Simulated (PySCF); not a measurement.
C2H10OSi3, SMILES O=C[Si@H]([SiH3])C[SiH3].

The structure is a stationary point at B3LYP-D3(BJ)/def2-SVP. The structure was generated by enumeration; whether it is a known compound was not checked. The values are those of a single conformer.

Two levels are set side by side: TDA-PBE/def2-SVPD (PySCF) and TDA-ωB97X/def2-SVPD (PySCF). Vertical, same geometry. The lowest singlet is HOMO→LUMO 99 % with PBE and HOMO→LUMO 88 % with the other functional; states are paired by order. Differences are taken from unrounded values.

```json
[
 {"quantity": "lowest singlet excitation (eV)", "TDA-PBE": "3.09"},
 {"quantity": "lowest triplet excitation (TDA) (eV)", "TDA-PBE": "2.39"},
 {"quantity": "first bright state (f over 0.05) (eV)", "TDA-PBE": "5.17"},
 {"quantity": "its oscillator strength", "TDA-PBE": "0.06"}
]
```

### Question
These are the TDA-PBE values. What does TDA-ωB97X give? (An estimate is asked for; the answer gives what the named calculation found.)

### Answer

| quantity | TDA-ωB97X | TDA-PBE minus TDA-ωB97X |
|---|---|---|
| lowest singlet excitation (eV) | 3.29 | -0.20 |
| lowest triplet excitation (TDA) (eV) | 2.62 | -0.24 |
| first bright state (f over 0.05) (eV) | 6.52 | -1.35 |
| its oscillator strength | 0.07 | -0.01 |

Functionals without exact exchange tend to place singlet excitations lower, as here. Differences between two approximate levels are no errors against the true value.

Rough cost on one machine, each run with all the roots and properties that it gave: TDA-ωB97X against TDA-PBE about 6 times.
